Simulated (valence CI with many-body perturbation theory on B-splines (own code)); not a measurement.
**Sensitivity of CI+MBPT for Bh LXXXV**

Computed by valence CI with perturbative core correlation (CI+MBPT): five valence electrons over a frozen Dirac-Fock core [Ar], a basis of 6 s, 6 p, 5 d, 5 f, 1 g functions for each j, with the one-electron correlation potential Σ1, the two-electron term Σ2, the three-electron term Σ3, Breit, model QED; selected CI, second order for the rest, scaled by the run's own slope (own B-spline code, finite nucleus).

No measured spectrum was set against this ion. As an estimate, large intervals hold to a few tenths of a per cent, small ones and those within an open d or f shell to about a per cent. The list stops below the first excitations out of the core. Only levels of the ground parity were solved; by the run's estimate the other parity begins above the list, which can be wrong where configurations are misplaced.

The reference run has the lowest level (3d3/2^4 3d5/2) J=5/2 and an ionisation energy of 11978.8 eV. Its largest variational space holds 10000 state functions.

Levels are named by their leading jj configuration (3d3/2^4 stands for four electrons in 3d with j = 3/2), which in mixed levels can hold well under half, so a name can repeat and another be missing.

Changed runs:
A. lowest core n in screening and Σ2 1 → 2
B. factor on the speed of light 1 → 10; QED terms on → off
C. Davidson tolerance 2e-05 → 0.0003
D. logarithmic knot step 0.27 → 1.1 (bad on purpose)

Excitation energies of the reference run in cm⁻¹, and shifts in cm⁻¹:

| Level | Reference | A | C | D |
| --- | --- | --- | --- | --- |
| (3d3/2^3 3d5/2^2) J=5/2 | 3087510 | +0.4 | 0 | -126 |
| (3d3/2^3 3d5/2^2) J=11/2 | 3201270 | +0.9 | 0 | -116 |
| (3d3/2^3 3d5/2^2) J=7/2 | 3212320 | +1.1 | 0 | -121 |
| (3d3/2^3 3d5/2^2) J=3/2 | 3257380 | +1.1 | 0 | -122 |
| (3d3/2^3 3d5/2^2) J=9/2 | 3298540 | +1.7 | 0 | -120 |
| Ionisation energy (eV) | 11978.8 | 0 | 0 | -0.017 |

No effect on these energies: C.

Run B ends with another lowest level, (3d3/2^2 3d5/2^3) J=5/2, and an ionisation energy of 12024.4 eV.

Time and hardware: 5 timed runs behind this took 20 to 32 s of wall time each (median 26 s), on one thread of Intel Xeon Platinum 8259CL (Skylake/Cascade Lake). The hosts were shared with other jobs, which can slow a run.
